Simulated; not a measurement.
Q: All-electron atom: Sg13+ in [Rn] 5f7. Calculated with a radial shooting solver on a logarithmic mesh with Libxc functionals: Dirac Kohn-Sham, exchange-only PBE, spin-unpolarised, spherical densities, point nucleus; open shells are shared between the two j in proportion to 2j + 1.

Spin-orbit splittings of the eigenvalues, e(l+1/2) - e(l-1/2), with zeta = 2 splitting/(2l+1) and mean radii in bohr:

| shell | occ. | splitting (eV) | zeta (eV) | <r> j=l-1/2 | <r> j=l+1/2 |
|---|---|---|---|---|---|
| 2p | 6 | 7995 | 5330 | 0.03519 | 0.04758 |
| 3p | 6 | 1910 | 1273 | 0.1092 | 0.1313 |
| 3d | 10 | ? | ? | 0.1122 | 0.1184 |
| 4p | 6 | 532.9 | 355.3 | 0.2485 | 0.2896 |
| 4d | 10 | 90.52 | 36.21 | 0.2817 | 0.2930 |
| 4f | 14 | 26.05 | 7.442 | 0.2731 | 0.2784 |
| 5p | 6 | 149.1 | 99.39 | 0.5133 | 0.5922 |
| 5d | 10 | 22.50 | 9.001 | 0.6286 | 0.6519 |
| 5f | 7 | 4.830 | 1.380 | 0.7468 | 0.7594 |
| 6p | 6 | 38.92 | 25.94 | 1.036 | 1.183 |

Estimate the 3d splitting.

A: 346.6 eV (zeta = 138.7 eV).

Run time: the run behind this took 0.2 s of wall time on one thread of Arm Neoverse V2. The host was shared with other jobs, which can slow a run.
